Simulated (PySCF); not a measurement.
PySCF input file for CH7ClO2Si2, SMILES C[Si@@H](O)[Si@H](O)Cl, HF/def2-TZVP. Coordinates come from a PBE0-D3(BJ)/def2-SVP optimisation. The structure was generated by enumeration; whether it is a known compound was not checked. Other conformers were not sampled.

```python
import numpy as np
from pyscf import gto, scf, dft, lo
from pyscf.data import radii
from pyscf.prop.polarizability import rks as pol

mol = gto.M(
    atom='''
    C    -2.61539131   -0.93184639    0.87285962
    Si   -1.37766427    0.06826991   -0.11503705
    O    -1.22325011    1.64557774    0.47794865
    Si    0.86364685   -0.49749311    0.25570221
    O     1.32110718    0.64944504    1.36378472
    Cl    1.91250568   -0.30971350   -1.53230156
    H    -3.63341519   -0.52009032    0.78429311
    H    -2.34272218   -0.95165399    1.93912349
    H    -2.64201903   -1.97092333    0.50636166
    H    -1.78977854    0.09346639   -1.55415295
    H    -1.93952666    2.26864876    0.32331803
    H     1.20181943   -1.83785954    0.80045115
    H     0.73878047    1.42356224    1.30939533
    ''',
    basis='def2-TZVP',
    charge=0,
    spin=0,
    max_memory=1600,
    verbose=4,
)
mf = scf.RHF(mol).density_fit(auxbasis='def2-universal-jkfit')
mf.conv_tol = 1e-10
mf.max_cycle = 100
mf.kernel()
mf.analyze()

# [left out here: the lines that compute and print the populations, bond orders and multipoles]
```

It prints:

```
[...]
MO #217 energy= 5.86780899005319   occ= 0
MO #218 energy= 5.89698336032692   occ= 0
MO #219 energy= 5.9257245655881    occ= 0
MO #220 energy= 6.65987917331012   occ= 0
MO #221 energy= 6.68667592342999   occ= 0
MO #222 energy= 6.80768754304226   occ= 0
MO #223 energy= 6.85399588785786   occ= 0
MO #224 energy= 6.88312247953882   occ= 0
MO #225 energy= 6.91441695936796   occ= 0
MO #226 energy= 6.93159770730134   occ= 0
MO #227 energy= 7.0166481943796    occ= 0
MO #228 energy= 7.03713870957597   occ= 0
MO #229 energy= 7.0708004735486    occ= 0
MO #230 energy= 7.10366368899379   occ= 0
MO #231 energy= 7.10967627347296   occ= 0
MO #232 energy= 7.13429589604807   occ= 0
MO #233 energy= 7.16998000936921   occ= 0
MO #234 energy= 7.4019053751479    occ= 0
MO #235 energy= 7.48657069843874   occ= 0
MO #236 energy= 7.49995766299504   occ= 0
MO #237 energy= 7.57029280128381   occ= 0
MO #238 energy= 11.3657473128832   occ= 0
MO #239 energy= 11.5396564521485   occ= 0
MO #240 energy= 11.5583063481685   occ= 0
MO #241 energy= 11.9032937777057   occ= 0
MO #242 energy= 12.0520601083697   occ= 0
MO #243 energy= 23.2683879346851   occ= 0
MO #244 energy= 25.7243491968291   occ= 0
MO #245 energy= 45.063264070767    occ= 0
MO #246 energy= 45.1219488379017   occ= 0
 ** Mulliken pop on meta-lowdin orthogonal AOs  **
 ** Mulliken pop  **
pop of  0 C 1s            1.99999
pop of  0 C 2s            1.08111
pop of  0 C 3s            0.00160
pop of  0 C 4s            0.00390
pop of  0 C 5s            0.00023
pop of  0 C 2px           1.16977
pop of  0 C 2py           1.14963
pop of  0 C 2pz           1.15150
pop of  0 C 3px           0.00230
pop of  0 C 3py           0.00130
pop of  0 C 3pz           0.00175
pop of  0 C 4px           0.00101
pop of  0 C 4py           0.00098
pop of  0 C 4pz           0.00094
pop of  0 C 3dxy          0.00191
pop of  0 C 3dyz          0.00180
pop of  0 C 3dz^2         0.00136
pop of  0 C 3dxz          0.00207
pop of  0 C 3dx2-y2       0.00118
pop of  0 C 4dxy          0.00019
pop of  0 C 4dyz          0.00019
pop of  0 C 4dz^2         0.00055
pop of  0 C 4dxz          0.00014
pop of  0 C 4dx2-y2       0.00066
pop of  0 C 4f-3          0.00093
pop of  0 C 4f-2          0.00014
pop of  0 C 4f-1          0.00002
pop of  0 C 4f+0          0.00088
pop of  0 C 4f+1          0.00048
pop of  0 C 4f+2          0.00012
pop of  0 C 4f+3          0.00007
pop of  1 Si 1s           2.00000
pop of  1 Si 2s           1.99990
pop of  1 Si 3s           0.97782
pop of  1 Si 4s           0.00296
pop of  1 Si 5s           0.00017
pop of  1 Si 2px          2.00000
pop of  1 Si 2py          1.99999
pop of  1 Si 2pz          1.99999
pop of  1 Si 3px          0.82434
pop of  1 Si 3py          0.47236
pop of  1 Si 3pz          0.73503
pop of  1 Si 4px          0.00872
pop of  1 Si 4py          0.00700
pop of  1 Si 4pz          0.00822
pop of  1 Si 5px          0.00059
pop of  1 Si 5py          0.00159
pop of  1 Si 5pz          0.00058
pop of  1 Si 6px          0.00003
pop of  1 Si 6py          0.00003
pop of  1 Si 6pz          0.00001
pop of  1 Si 3dxy         0.01453
pop of  1 Si 3dyz         0.00990
pop of  1 Si 3dz^2        0.01567
pop of  1 Si 3dxz         0.00574
pop of  1 Si 3dx2-y2      0.01297
pop of  1 Si 4dxy         0.00170
pop of  1 Si 4dyz         0.00131
pop of  1 Si 4dz^2        0.00294
pop of  1 Si 4dxz         0.00183
pop of  1 Si 4dx2-y2      0.00281
pop of  1 Si 4f-3         0.00119
pop of  1 Si 4f-2         0.00020
pop of  1 Si 4f-1         0.00065
pop of  1 Si 4f+0         0.00114
pop of  1 Si 4f+1         0.00105
pop of  1 Si 4f+2         0.00037
pop of  1 Si 4f+3         0.00109
pop of  2 O 1s            1.99999
pop of  2 O 2s            1.64207
pop of  2 O 3s            0.00333
pop of  2 O 4s            0.00132
pop of  2 O 5s            0.00008
pop of  2 O 2px           1.69772
pop of  2 O 2py           1.55980
pop of  2 O 2pz           1.88685
pop of  2 O 3px           0.00512
pop of  2 O 3py           0.00374
pop of  2 O 3pz           0.00695
pop of  2 O 4px           0.00162
pop of  2 O 4py           0.00262
pop of  2 O 4pz           0.00161
pop of  2 O 3dxy          0.00295
pop of  2 O 3dyz          0.00191
pop of  2 O 3dz^2         0.00201
pop of  2 O 3dxz          0.00169
pop of  2 O 3dx2-y2       0.00210
pop of  2 O 4dxy          0.00013
pop of  2 O 4dyz          0.00027
pop of  2 O 4dz^2         0.00018
pop of  2 O 4dxz          0.00015
pop of  2 O 4dx2-y2       0.00024
pop of  2 O 4f-3          0.00033
pop of  2 O 4f-2          0.00008
pop of  2 O 4f-1          0.00017
pop of  2 O 4f+0          0.00017
pop of  2 O 4f+1          0.00012
pop of  2 O 4f+2          0.00008
pop of  2 O 4f+3          0.00017
pop of  3 Si 1s           2.00000
pop of  3 Si 2s           1.99989
pop of  3 Si 3s           0.97331
pop of  3 Si 4s           0.00514
pop of  3 Si 5s           0.00018
pop of  3 Si 2px          1.99999
pop of  3 Si 2py          1.99999
pop of  3 Si 2pz          1.99999
pop of  3 Si 3px          0.77055
pop of  3 Si 3py          0.66772
pop of  3 Si 3pz          0.52375
pop of  3 Si 4px          0.01326
pop of  3 Si 4py          0.00907
pop of  3 Si 4pz          0.01280
pop of  3 Si 5px          0.00050
pop of  3 Si 5py          0.00091
pop of  3 Si 5pz          0.00102
pop of  3 Si 6px          0.00003
pop of  3 Si 6py          0.00002
pop of  3 Si 6pz          0.00002
pop of  3 Si 3dxy         0.00707
pop of  3 Si 3dyz         0.01347
pop of  3 Si 3dz^2        0.01846
pop of  3 Si 3dxz         0.01064
pop of  3 Si 3dx2-y2      0.02271
pop of  3 Si 4dxy         0.00165
pop of  3 Si 4dyz         0.00273
pop of  3 Si 4dz^2        0.00241
pop of  3 Si 4dxz         0.00311
pop of  3 Si 4dx2-y2      0.00255
pop of  3 Si 4f-3         0.00052
pop of  3 Si 4f-2         0.00058
pop of  3 Si 4f-1         0.00143
pop of  3 Si 4f+0         0.00094
pop of  3 Si 4f+1         0.00125
pop of  3 Si 4f+2         0.00179
pop of  3 Si 4f+3         0.00095
pop of  4 O 1s            1.99999
pop of  4 O 2s            1.64265
pop of  4 O 3s            0.00204
pop of  4 O 4s            0.00155
pop of  4 O 5s            0.00008
pop of  4 O 2px           1.78295
pop of  4 O 2py           1.52868
pop of  4 O 2pz           1.81252
pop of  4 O 3px           0.00570
pop of  4 O 3py           0.00372
pop of  4 O 3pz           0.00470
pop of  4 O 4px           0.00181
pop of  4 O 4py           0.00230
pop of  4 O 4pz           0.00239
pop of  4 O 3dxy          0.00411
pop of  4 O 3dyz          0.00304
pop of  4 O 3dz^2         0.00324
pop of  4 O 3dxz          0.00331
pop of  4 O 3dx2-y2       0.00102
pop of  4 O 4dxy          0.00028
pop of  4 O 4dyz          0.00038
pop of  4 O 4dz^2         0.00033
pop of  4 O 4dxz          0.00041
pop of  4 O 4dx2-y2       0.00015
pop of  4 O 4f-3          0.00009
pop of  4 O 4f-2          0.00010
pop of  4 O 4f-1          0.00029
pop of  4 O 4f+0          0.00007
pop of  4 O 4f+1          0.00006
pop of  4 O 4f+2          0.00013
pop of  4 O 4f+3          0.00032
pop of  5 Cl 1s           2.00000
pop of  5 Cl 2s           1.99995
pop of  5 Cl 3s           1.85632
pop of  5 Cl 4s           0.00130
pop of  5 Cl 5s           0.00012
pop of  5 Cl 2px          1.99999
pop of  5 Cl 2py          2.00000
pop of  5 Cl 2pz          1.99999
pop of  5 Cl 3px          1.85842
pop of  5 Cl 3py          1.93688
pop of  5 Cl 3pz          1.67891
pop of  5 Cl 4px          0.00254
pop of  5 Cl 4py          0.00189
pop of  5 Cl 4pz          0.00157
pop of  5 Cl 5px          0.00046
pop of  5 Cl 5py          0.00027
pop of  5 Cl 5pz          0.00092
pop of  5 Cl 6px          0.00019
pop of  5 Cl 6py          0.00012
pop of  5 Cl 6pz          0.00037
pop of  5 Cl 3dxy         0.00119
pop of  5 Cl 3dyz         0.00221
pop of  5 Cl 3dz^2        0.00740
pop of  5 Cl 3dxz         0.00920
pop of  5 Cl 3dx2-y2      0.00145
pop of  5 Cl 4dxy         0.00018
pop of  5 Cl 4dyz         0.00029
pop of  5 Cl 4dz^2        0.00041
pop of  5 Cl 4dxz         0.00048
pop of  5 Cl 4dx2-y2      0.00011
pop of  5 Cl 4f-3         0.00003
pop of  5 Cl 4f-2         0.00018
pop of  5 Cl 4f-1         0.00015
pop of  5 Cl 4f+0         0.00032
pop of  5 Cl 4f+1         0.00076
pop of  5 Cl 4f+2         0.00028
pop of  5 Cl 4f+3         0.00003
pop of  6 H 1s            0.88444
pop of  6 H 2s            0.00428
pop of  6 H 3s            0.00168
pop of  6 H 2px           0.00104
pop of  6 H 2py           0.00012
pop of  6 H 2pz           0.00002
pop of  7 H 1s            0.88031
pop of  7 H 2s            0.00424
pop of  7 H 3s            0.00176
pop of  7 H 2px           0.00005
pop of  7 H 2py           0.00002
pop of  7 H 2pz           0.00113
pop of  8 H 1s            0.87959
pop of  8 H 2s            0.00383
pop of  8 H 3s            0.00166
pop of  8 H 2px           0.00004
pop of  8 H 2py           0.00110
pop of  8 H 2pz           0.00011
pop of  9 H 1s            1.14404
pop of  9 H 2s            0.00319
pop of  9 H 3s            0.00121
pop of  9 H 2px           0.00052
pop of  9 H 2py           0.00018
pop of  9 H 2pz           0.00490
pop of  10 H 1s           0.62869
pop of  10 H 2s           0.00775
pop of  10 H 3s           0.00559
pop of  10 H 2px          0.00112
pop of  10 H 2py          0.00113
pop of  10 H 2pz          0.00138
pop of  11 H 1s           1.12761
pop of  11 H 2s           0.00405
pop of  11 H 3s           0.00110
pop of  11 H 2px          0.00066
pop of  11 H 2py          0.00461
pop of  11 H 2pz          0.00100
pop of  12 H 1s           0.61574
pop of  12 H 2s           0.00825
pop of  12 H 3s           0.00538
pop of  12 H 2px          0.00133
pop of  12 H 2py          0.00131
pop of  12 H 2pz          0.00140
 [note: PySCF takes these on meta-Lowdin orbitals]
 ** Mulliken atomic charges  **
charge of    0C =     -0.57870
charge of    1Si =      0.88559
charge of    2O =     -0.82561
charge of    3Si =      0.92959
charge of    4O =     -0.80841
charge of    5Cl =     -0.36489
charge of    6H =      0.10842
charge of    7H =      0.11249
charge of    8H =      0.11367
charge of    9H =     -0.15405
charge of   10H =      0.35433
charge of   11H =     -0.13902
charge of   12H =      0.36659
Dipole moment(X, Y, Z, Debye): -4.23482,  0.26952,  0.31217
Mulliken charges [-0.5045  0.533  -0.7036  0.6573 -0.6477 -0.3349  0.1207  0.134   0.1261
 -0.0577  0.347  -0.0479  0.3782] spin [0. 0. 0. 0. 0. 0. 0. 0. 0. 0. 0. 0. 0.]
lowdin charges [-0.4476  0.1502 -0.2004 -0.1192 -0.1737  0.1604  0.1199  0.1235  0.1249
 -0.049   0.1762 -0.0539  0.1888] spin [0. 0. 0. 0. 0. 0. 0. 0. 0. 0. 0. 0. 0.]
meta_lowdin charges [-0.5787  0.8856 -0.8256  0.9296 -0.8084 -0.3649  0.1084  0.1125  0.1137
 -0.154   0.3543 -0.139   0.3666] spin [0. 0. 0. 0. 0. 0. 0. 0. 0. 0. 0. 0. 0.]
IAO charges [-0.7158  0.995  -0.8628  1.03   -0.8625 -0.3875  0.1359  0.1406  0.1411
 -0.1899  0.3719 -0.1776  0.3819] spin [0. 0. 0. 0. 0. 0. 0. 0. 0. 0. 0. 0. 0.]
bond order C1-Si2: Mayer 0.957, Wiberg (Lowdin) 1.212
bond order Si2-O3: Mayer 0.973, Wiberg (Lowdin) 1.519
bond order Si2-Si4: Mayer 0.966, Wiberg (Lowdin) 0.980
bond order Si4-O5: Mayer 1.109, Wiberg (Lowdin) 1.641
bond order Si4-Cl6: Mayer 1.026, Wiberg (Lowdin) 1.740
bond order C1-H7: Mayer 0.959, Wiberg (Lowdin) 0.908
bond order C1-H8: Mayer 0.956, Wiberg (Lowdin) 0.908
bond order C1-H9: Mayer 0.953, Wiberg (Lowdin) 0.905
bond order Si2-H10: Mayer 0.968, Wiberg (Lowdin) 0.917
bond order O3-H11: Mayer 0.870, Wiberg (Lowdin) 1.031
bond order Si4-H12: Mayer 0.959, Wiberg (Lowdin) 0.940
bond order Si4-H13: Mayer 0.023, Wiberg (Lowdin) 0.114
bond order O5-H13: Mayer 0.839, Wiberg (Lowdin) 0.988
dipole / D [-4.2348  0.2695  0.3122] traceless quadrupole (Buckingham) / D A [[ 0.6438 -5.1604 -0.9565]
 [-5.1604  6.8338 -1.1342]
 [-0.9565 -1.1342 -7.4776]]
ESP charges [-0.667   0.6501 -0.7514  0.3609 -0.5553 -0.2098  0.1776  0.1814  0.1554
 -0.1538  0.4607 -0.0409  0.3921]
Isotropic polarizability 74.954408885
Polarizability anisotropy 13.4423965782
```

Self-consistency was reached.
